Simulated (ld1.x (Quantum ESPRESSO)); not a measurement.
**Pseudopotential generation for Md: RRKJ, PBE, scalar-relativistic.**

Input for ld1.x (Quantum ESPRESSO) 7.5:

```
&input
   title='Md', zed=101., rel=1, dft='PBE', iswitch=3,
   config='[Rn] 5f12 6d0 7s0 7p0',
   nld=4, rlderiv=2.75, eminld=-6.0, emaxld=5.0, deld=0.02
 /
 &inputp
   pseudotype=2, tm=.false., rho0=0.001, lloc=0,
   nlcc=.true., new_core_ps=.true.,
   file_pseudopw='Md.UPF', file_wfcaegen='ae.wfc', file_wfcncgen='nc.wfc', file_beta='beta', file_chi='chi'
 /
4
6P  2  1   6.00   0.00  2.40  2.40  0.0
6D  3  2   0.00   0.00  2.00  2.00  0.0
5F  4  3  12.00   0.00  1.25  1.25  0.0
7S  1  0   0.00   0.00  2.55  2.55  0.0
 &test
   configts(1)='5f12 6p6 6d0 7s0 7p0'
 /
```

Command:

```bash
ld1.x < Md.in > Md.out
```

Resulting log (shortened: banner, matrices, multipoles, cross overlaps and the repeated all-electron block are left out):

```
Program LD1 v.7.5
     --------------------------- All-electron run ----------------------------

     Md
     scalar relativistic calculation

     atomic number is101.00
     dft =PBE   lsd =0 sic =0 latt =0  beta=0.20 tr2=1.0E-14
     Exchange-correlation= PBE
                           (   1   4   3   4   0   0   0)
     mesh =1299 r(mesh) = 100.47204 a.u. xmin = -7.00 dx = 0.01250
     1 Ry =  13.60569312 eV, c = 137.03599908

     n l     nl                  e(Ry)          e(Ha)          e(eV)
     1 0     1S 1( 2.00)    -10784.0138     -5392.0069   -146723.9818
     2 0     2S 1( 2.00)     -2094.1100     -1047.0550    -28491.8174
     2 1     2P 1( 6.00)     -1670.3260      -835.1630    -22725.9432
     3 0     3S 1( 2.00)      -545.4863      -272.7432     -7421.7198
     3 1     3P 1( 6.00)      -430.4821      -215.2410     -5857.0071
     4 0     4S 1( 2.00)      -147.7886       -73.8943     -2010.7658
     4 1     4P 1( 6.00)      -110.4423       -55.2211     -1502.6435
     3 2     3D 1(10.00)      -345.9760      -172.9880     -4707.2429
     5 0     5S 1( 2.00)       -35.7900       -17.8950      -486.9482
     5 1     5P 1( 6.00)       -23.7938       -11.8969      -323.7307
     4 2     4D 1(10.00)       -78.2365       -39.1183     -1064.4624
     6 0     6S 1( 2.00)        -6.7601        -3.3801       -91.9762
     5 2     5D 1(10.00)       -12.7064        -6.3532      -172.8796
     4 3     4F 1(14.00)       -45.8774       -22.9387      -624.1940
     6 1     6P 1( 6.00)        -3.9579        -1.9790       -53.8503
     5 3     5F 1(12.00)        -2.6297        -1.3148       -35.7782
     6 2     6D 1( 0.00)        -1.7335        -0.8668       -23.5859
     7 0     7S 1( 0.00)        -1.8309        -0.9155       -24.9111
     7 1     7P 1( 0.00)        -1.2688        -0.6344       -17.2633

     final scf error:  2.2E-15 reached in  31 iterations

     Etot =  -71304.508623 Ry,  -35652.254311 Ha, -970147.262608 eV

     Ekin =   88184.699416 Ry,   44092.349708 Ha, 1199813.958392 eV
     Encl = -184314.413534 Ry,  -92157.206767 Ha,-2507725.348689 eV
     Eh   =   25946.242386 Ry,   12973.121193 Ha,  353016.611604 eV
     Exc  =   -1121.036891 Ry,    -560.518445 Ha,  -15252.483915 eV

     normalization and overlap integrals

     s(1S/1S) =  1.000000  <r> =   0.0118  <r2> =    0.0002  r(max) =   0.0067
     s(2S/2S) =  1.000000  <r> =   0.0494  <r2> =    0.0029  r(max) =   0.0412
     s(2P/2P) =  1.000000  <r> =   0.0475  <r2> =    0.0028  r(max) =   0.0368
     s(3S/3S) =  1.000000  <r> =   0.1278  <r2> =    0.0188  r(max) =   0.1176
     s(3P/3P) =  1.000000  <r> =   0.1346  <r2> =    0.0211  r(max) =   0.1237
     s(4S/4S) =  1.000000  <r> =   0.2743  <r2> =    0.0849  r(max) =   0.2618
     s(4P/4P) =  1.000000  <r> =   0.3003  <r2> =    0.1023  r(max) =   0.2858
     s(3D/3D) =  1.000000  <r> =   0.1231  <r2> =    0.0177  r(max) =   0.1013
     s(5S/5S) =  1.000000  <r> =   0.5551  <r2> =    0.3444  r(max) =   0.5339
     s(5P/5P) =  1.000000  <r> =   0.6317  <r2> =    0.4478  r(max) =   0.5974
     s(4D/4D) =  1.000000  <r> =   0.3102  <r2> =    0.1105  r(max) =   0.2893
     s(6S/6S) =  1.000000  <r> =   1.2128  <r2> =    1.6425  r(max) =   1.1161
     s(5D/5D) =  1.000000  <r> =   0.7280  <r2> =    0.6017  r(max) =   0.6686
     s(4F/4F) =  1.000000  <r> =   0.2995  <r2> =    0.1041  r(max) =   0.2460
     s(6P/6P) =  1.000000  <r> =   1.5268  <r2> =    2.6178  r(max) =   1.3463
     s(5F/5F) =  1.000000  <r> =   1.0325  <r2> =    1.2892  r(max) =   0.7964
     s(6D/6D) =  1.000000  <r> =   2.2890  <r2> =    5.9692  r(max) =   1.9105
     s(7S/7S) =  1.000000  <r> =   2.8820  <r2> =    9.2101  r(max) =   2.6442
     s(7P/7P) =  1.000000  <r> =   3.6499  <r2> =   14.7991  r(max) =   3.3953

     ------------------------ End of All-electron run ------------------------

     --------------------- Generating NC pseudopotential ---------------------

      Generating local pot.: lloc=0, matching radius rcloc =   2.5500

      Computing core charge for nlcc:

       r > 0.79 : true rho core
      Core charge pseudized with two Bessel functions
      Integrated core pseudo-charge :  32.70

      Wfc   6P  rcut= 2.423  Estimated cut-off energy=       31.61 Ry
      This function has    0 nodes for 0 < r <    2.423

      Wfc   6D  rcut= 1.984  Estimated cut-off energy=       58.50 Ry
      This function has    0 nodes for 0 < r <    1.984

      Wfc   5F  rcut= 1.265  Estimated cut-off energy=      185.60 Ry
      This function has    0 nodes for 0 < r <    1.265

     ------------------- End of pseudopotential generation -------------------

     Computing logarithmic derivative in   2.76254
     Computing logarithmic derivative in   2.76254
     Computing the partial wave expansion
       no projector for channel:   0
     R is outside the sphere for l=    1 j= 0.00
     R is outside the sphere for l=    2 j= 0.00
     R is outside the sphere for l=    3 j= 0.00

     ---------------------- Testing the pseudopotential ----------------------

     Md
     scalar relativistic calculation

     atomic number is101.00   valence charge is 21.00
     dft =PBE   lsd =0 sic =0 latt =0  beta=0.20 tr2=1.0E-14
     mesh =1299 r(mesh) = 100.47204 xmin = -7.00 dx = 0.01250

     n l     nl             e AE (Ry)        e PS (Ry)    De AE-PS (Ry)
     4 3     5F   1(12.00)       -2.62965       -2.62965        0.00000
     2 1     6P   1( 6.00)       -3.95792       -3.95792       -0.00000
     3 2     6D   1( 0.00)       -1.73353       -1.73353        0.00000
     1 0     7S   1( 0.00)       -1.83093       -1.83093        0.00000
     3 1     7P   1( 0.00)       -1.26883       -1.20044       -0.06838  !

     eps = 5.8E-16  iter =  3

     Etot =  -71304.508623 Ry,  -35652.254311 Ha, -970147.262608 eV
     Etotps =  -411.321406 Ry,    -205.660703 Ha,   -5596.312822 eV

     Ekin =     248.197585 Ry,     124.098793 Ha,    3376.900181 eV
     Encl =    -449.650892 Ry,    -224.825446 Ha,   -6117.812047 eV
     Ehrt =     244.172309 Ry,     122.086155 Ha,    3322.133506 eV
     Ecxc =    -158.206420 Ry,     -79.103210 Ha,   -2152.507995 eV
     (Ecc =    -116.397718 Ry,     -58.198859 Ha,   -1583.671631 eV)
     Epseu=    -295.833989 Ry,    -147.916994 Ha,   -4025.026467 eV

     ---------------------- End of pseudopotential test ----------------------
```

Generation and configuration tests took about 2.6 s on one core of a shared server CPU.

Transferability test of the new file with ld1.x, input:

```
&input
   title='Md', zed=101., rel=1, dft='PBE', iswitch=2,
   config='[Rn] 5f12 6d0 7s0 7p0'
 /
 &test
   file_pseudo='Md.UPF', nconf=8,
   configts(1)='5f12 6p6 6d0 7s0 7p0',
   configts(2)='5f13 6p6 6d0 7s2 7p0',
   configts(3)='5f13 6p6 6d0 7s1 7p0',
   configts(4)='5f13 6p6 6d0 7s0 7p0',
   configts(5)='5f14 6p6 6d0 7s0 7p0',
   configts(6)='5f11 6p6 6d0 7s0 7p0',
   configts(7)='5f13 6p6 6d0 7s0 7p2',
   configts(8)='5f13 6p6 6d0 7s1.5 7p0'
 /
```

```bash
ld1.x < Md.test.in > Md.test.out
```

Pseudopotential blocks of its output, shortened (energy terms left out; the distinct warnings before each block abridged to one line each):

```
     Warning: n=4, l=3 expected 0 nodes, found 1
     ---------------------- Testing the pseudopotential ----------------------

     n l     nl             e AE (Ry)        e PS (Ry)    De AE-PS (Ry)
     4 3     5F   1(12.00)       -2.62965       -2.62965        0.00000
     2 1     6P   1( 6.00)       -3.95792       -3.95792       -0.00000
     3 2     6D   1( 0.00)       -1.73353       -1.73353        0.00000
     1 0     7S   1( 0.00)       -1.83093       -1.83093        0.00000
     3 1     7P   1( 0.00)       -1.26883       -1.20044       -0.06838  !

     eps = 1.2E-15  iter = 13

     Etot =  -71304.508623 Ry,  -35652.254311 Ha, -970147.262609 eV
     Etotps =  -411.321406 Ry,    -205.660703 Ha,   -5596.312824 eV

     ---------------------- End of pseudopotential test ----------------------

          ---------------------- Testing the pseudopotential ----------------------

     n l     nl             e AE (Ry)        e PS (Ry)    De AE-PS (Ry)
     4 3     5F   1(13.00)       -0.39584       -0.33474       -0.06110  !
     2 1     6P   1( 6.00)       -1.85631       -1.82329       -0.03302  !
     3 2     6D   1( 0.00)       -0.02714       -0.02335       -0.00379
     1 0     7S   1( 2.00)       -0.30032       -0.30603        0.00571  !
     3 1     7P   1( 0.00)       -0.05948       -0.05079       -0.00870  !

     eps = 1.8E-15  iter = 19

     Etot =  -71308.003404 Ry,  -35654.001702 Ha, -970194.811524 eV
     Etotps =  -414.790044 Ry,    -207.395022 Ha,   -5643.506045 eV
     dEtot_ae =      -3.494781 Ry
     dEtot_ps =      -3.468638 Ry,   Delta E=      -0.026143 Ry

     ---------------------- End of pseudopotential test ----------------------

          ---------------------- Testing the pseudopotential ----------------------

     n l     nl             e AE (Ry)        e PS (Ry)    De AE-PS (Ry)
     4 3     5F   1(13.00)       -0.90495       -0.83853       -0.06642  !
     2 1     6P   1( 6.00)       -2.36702       -2.33277       -0.03425  !
     3 2     6D   1( 0.00)       -0.44853       -0.44549       -0.00305
     1 0     7S   1( 1.00)       -0.71145       -0.72023        0.00879  !
     3 1     7P   1( 0.00)       -0.37841       -0.36045       -0.01796  !

     eps = 2.2E-15  iter = 25

     Etot =  -71307.502977 Ry,  -35653.751488 Ha, -970188.002869 eV
     Etotps =  -414.281830 Ry,    -207.140915 Ha,   -5636.591443 eV
     dEtot_ae =      -2.994354 Ry
     dEtot_ps =      -2.960424 Ry,   Delta E=      -0.033930 Ry

     ---------------------- End of pseudopotential test ----------------------

          ---------------------- Testing the pseudopotential ----------------------

     n l     nl             e AE (Ry)        e PS (Ry)    De AE-PS (Ry)
     4 3     5F   1(13.00)       -1.49354       -1.41707       -0.07647  !
     2 1     6P   1( 6.00)       -2.95476       -2.91625       -0.03851  !
     3 2     6D   1( 0.00)       -0.95286       -0.95037       -0.00249
     1 0     7S   1( 0.00)       -1.17314       -1.18430        0.01117  !
     3 1     7P   1( 0.00)       -0.74001       -0.70815       -0.03186  !

     eps = 9.0E-15  iter = 18

     Etot =  -71306.563293 Ry,  -35653.281647 Ha, -970175.217824 eV
     Etotps =  -413.331758 Ry,    -206.665879 Ha,   -5623.665058 eV
     dEtot_ae =      -2.054670 Ry
     dEtot_ps =      -2.010352 Ry,   Delta E=      -0.044318 Ry

     ---------------------- End of pseudopotential test ----------------------

          ---------------------- Testing the pseudopotential ----------------------

     n l     nl             e AE (Ry)        e PS (Ry)    De AE-PS (Ry)
     4 3     5F   1(14.00)       -0.51218       -0.41583       -0.09635  !
     2 1     6P   1( 6.00)       -2.06286       -2.02686       -0.03600  !
     3 2     6D   1( 0.00)       -0.31084       -0.32150        0.01066  !
     1 0     7S   1( 0.00)       -0.60070       -0.62758        0.02689  !
     3 1     7P   1( 0.00)       -0.30913       -0.30807       -0.00106

     eps = 4.4E-15  iter = 15

     Etot =  -71307.552982 Ry,  -35653.776491 Ha, -970188.683219 eV
     Etotps =  -414.224112 Ry,    -207.112056 Ha,   -5635.806157 eV
     dEtot_ae =      -3.044359 Ry
     dEtot_ps =      -2.902706 Ry,   Delta E=      -0.141652 Ry

     ---------------------- End of pseudopotential test ----------------------

          ---------------------- Testing the pseudopotential ----------------------

     n l     nl             e AE (Ry)        e PS (Ry)    De AE-PS (Ry)
     4 3     5F   1(11.00)       -3.87853       -3.97110        0.09258  !
     2 1     6P   1( 6.00)       -5.03980       -5.09386        0.05406  !
     3 2     6D   1( 0.00)       -2.60809       -2.61510        0.00701  !
     1 0     7S   1( 0.00)       -2.55474       -2.54863       -0.00611  !
     3 1     7P   1( 0.00)       -1.87148       -1.75661       -0.11487  !

     eps = 2.9E-16  iter = 12

     Etot =  -71301.259229 Ry,  -35650.629614 Ha, -970103.052352 eV
     Etotps =  -408.029912 Ry,    -204.014956 Ha,   -5551.529767 eV
     dEtot_ae =       3.249394 Ry
     dEtot_ps =       3.291494 Ry,   Delta E=      -0.042100 Ry

     ---------------------- End of pseudopotential test ----------------------

          ---------------------- Testing the pseudopotential ----------------------

     n l     nl             e AE (Ry)        e PS (Ry)    De AE-PS (Ry)
     4 3     5F   1(13.00)       -0.67398       -0.63044       -0.04353  !
     2 1     6P   1( 6.00)       -2.13637       -2.12967       -0.00670  !
     3 2     6D   1( 0.00)       -0.20524       -0.22369        0.01845  !
     1 0     7S   1( 0.00)       -0.46102       -0.48738        0.02636  !
     3 1     7P   1( 2.00)       -0.16848       -0.16667       -0.00181

     eps = 6.7E-15  iter = 18

     Etot =  -71307.468610 Ry,  -35653.734305 Ha, -970187.535286 eV
     Etotps =  -414.212614 Ry,    -207.106307 Ha,   -5635.649713 eV
     dEtot_ae =      -2.959987 Ry
     dEtot_ps =      -2.891208 Ry,   Delta E=      -0.068779 Ry

     ---------------------- End of pseudopotential test ----------------------

          ---------------------- Testing the pseudopotential ----------------------

     n l     nl             e AE (Ry)        e PS (Ry)    De AE-PS (Ry)
     4 3     5F   1(13.00)       -0.63896       -0.57590       -0.06305  !
     2 1     6P   1( 6.00)       -2.10039       -2.06722       -0.03317  !
     3 2     6D   1( 0.00)       -0.22431       -0.22082       -0.00349
     1 0     7S   1( 1.50)       -0.49833       -0.50577        0.00745  !
     3 1     7P   1( 0.00)       -0.20999       -0.19693       -0.01306  !

     eps = 4.5E-15  iter = 21

     Etot =  -71307.804587 Ry,  -35653.902293 Ha, -970192.106480 eV
     Etotps =  -414.587758 Ry,    -207.293879 Ha,   -5640.753805 eV
     dEtot_ae =      -3.295964 Ry
     dEtot_ps =      -3.266352 Ry,   Delta E=      -0.029612 Ry

     ---------------------- End of pseudopotential test ----------------------
```
